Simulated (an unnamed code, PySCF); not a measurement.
Energy difference 2 R1 → P1, each structure at its B3LYP-D3(BJ)/def2-TZVP stationary point, reached from a drawn start (curvature not checked).
R1, N2 (SMILES N#N) (charge 0, multiplicity 1, Z-matrix in Å and degrees):
```
N
N 1 1.0909
```
P1, N4 (SMILES N#N.N#N) (charge 0, multiplicity 1, Z-matrix in Å and degrees):
```
N
N 1 1.0909
N 1 3.6038 2 171.30
N 3 1.0908 1 81.30 2 180.00
```

P less R. No zero-point or thermal terms. One arrangement of each flexible species, with no search for the lowest. No counterpoise correction.

Correlated levels freeze the cores. CBS(a, b) extrapolates the correlation energy as X⁻³ and adds the Hartree–Fock energy of set b.

The values were computed with the unnamed code; PySCF for the D3/D4 terms. All values are computed, each at the level named.

PBE/def2-TZVPPD gives -7.5 meV for the reaction energy.

Predict the shift from PBE, with its sign, for: PBE-D3(BJ)/def2-TZVPPD, r2SCAN/def2-TZVPPD, B3LYP/def2-TZVPPD, wB97M-V/def2-TZVPPD, B2PLYP/def2-TZVPPD, MP2/CBS(aug-cc-pVTZ, aug-cc-pVQZ), CCSD(T)/CBS(aug-cc-pVTZ, aug-cc-pVQZ).

PBE-D3(BJ)/def2-TZVPPD -12.4; r2SCAN/def2-TZVPPD 3.8; B3LYP/def2-TZVPPD 13.2; wB97M-V/def2-TZVPPD -4.9; B2PLYP/def2-TZVPPD 3.0; MP2/CBS(aug-cc-pVTZ, aug-cc-pVQZ) -9.5; CCSD(T)/CBS(aug-cc-pVTZ, aug-cc-pVQZ) -5.9 meV. 3 of 7 lie above PBE; the widest gap is to B3LYP/def2-TZVPPD.
